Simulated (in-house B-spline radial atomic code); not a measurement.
## Ionising Md with different functionals

Computed with an all-electron radial atomic-structure program (B-spline basis): four-component Dirac-Coulomb Hamiltonian, Fermi nucleus of rms radius 5.89206 fm, spin-restricted, spherical fractional occupations for the functionals. The ionisation energy is the difference of two self-consistent energies, [Rn] 5f13 7s2 → [Rn] 5f13 7s1, without Breit or QED terms; ε is the level of the shell that loses the electron (mean over j).

Hybrids are left out here: with spherical fractional occupations of an open shell their exact exchange keeps a self-interaction that integer-occupation calculations don't have.

```tsv
method	rung	ΔSCF (eV)	-ε(7s) (eV)
LDA VWN5	LDA	7.09	4.30
relativistic LDA	LDA	7.05	4.28
LDA PW92	LDA	7.09	4.31
LDA exchange-only	LDA	6.17	3.43
PBE	GGA	6.82	4.10
PBEsol	GGA	?	?
BLYP	GGA	?	?
RPBE	GGA	6.69	4.00
PW91	GGA	6.86	4.14
BP86	GGA	7.01	4.27
AM05	GGA	6.78	4.06
OLYP	GGA	6.42	3.73
```

Q: What does BLYP give?

A: ΔSCF 6.82 eV, and -ε(7s) = 4.02 eV.

Q: What does PBEsol give?

A: ΔSCF 6.84 eV, and -ε(7s) = 4.12 eV.

Q: How do they compare with the NIST value?

A: NIST lists 6.58 eV ± 0.07 (semi-empirical, ground level to ground level). Errors run from -0.41 to +0.51 eV; RPBE is closest (+0.11 eV), though others lie within the uncertainty of it, and part of that can be cancellation, since the calculations leave out Breit-QED terms, spin polarisation, the choice among j levels, multiplet and fine-structure energies.

Run times: 12 timed runs behind this took 5.2 to 5.8 s of wall time each (median 5.5 s), on one thread (processor not recorded).
